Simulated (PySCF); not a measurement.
## A series of derivatives of [SiH3]CC1CC1

Parent skeleton `[SiH3:1][CH2:2][CH:3]1[CH2:4][CH2:5]1`; one hydrogen on atom 1 is replaced by X. Hydrogens on one atom are averaged.

PySCF calculation with GFN2-xTB geometry and NMR shieldings at PBE0/pcSseg-1/GIAO; averaged over atoms made equivalent by symmetry, fast rotation or ring inversion, isolated molecule, non-relativistic Hamiltonian, one computed conformer.

Referencing at the same level of theory: TMS for ²⁹Si, ¹³C, ¹H.

**Question.** Give δ (ppm) for X = NHSiH3, N-pyrrolyl, CH2OCH3, OCOCH3, SH, C2H5, N(SiH3)2.

**Answer.** 
```tsv
X	SMILES	Si1	C2	C3	C4/C5	H(Si1)	H(C2)	H(C3)	H(C4)/H(C5)
NHSiH3	[SiH3]N[SiH2]CC1CC1	-31.1	19.9	7.5	8.4	4.95	0.98	0.61	0.28
N-pyrrolyl	c1ccn([SiH2]CC2CC2)c1	-24.8	23.9	8.8	7.6	5.23	0.67	0.58	-0.14
CH2OCH3	COC[SiH2]CC1CC1	-42.4	16.5	9.9	7.8	4.16	0.76	0.62	0.27
OCOCH3	CC(=O)O[SiH2]CC1CC1	-21.8	20.9	5.8	8.3	5.00	0.91	0.43	0.23
SH	S[SiH2]CC1CC1	-33.2	26.8	8.8	8.8	4.81	0.88	0.61	0.28
C2H5	CC[SiH2]CC1CC1	-36.1	20.6	10.3	9.2	4.05	0.57	0.63	0.26
N(SiH3)2	[SiH3]N([SiH3])[SiH2]CC1CC1	-23.7	22.7	6.8	8.1	4.84	0.86	0.51	0.25
```

**Question.** Which position responds most, and to which substituents?

**Answer.** Si1: from -42.4 ppm with CH2OCH3 to -21.8 ppm with OCOCH3.

Cost: 7 timed runs behind this (PBE0/pcSseg-1 NMR shielding; inputs of 16 to 23 atoms) needed 31 s to 1.8 min of wall time each (median 68 s), on one thread of various AMD EPYC, Arm Neoverse and Intel Xeon processors. The hosts were shared with other jobs, which can slow a run.
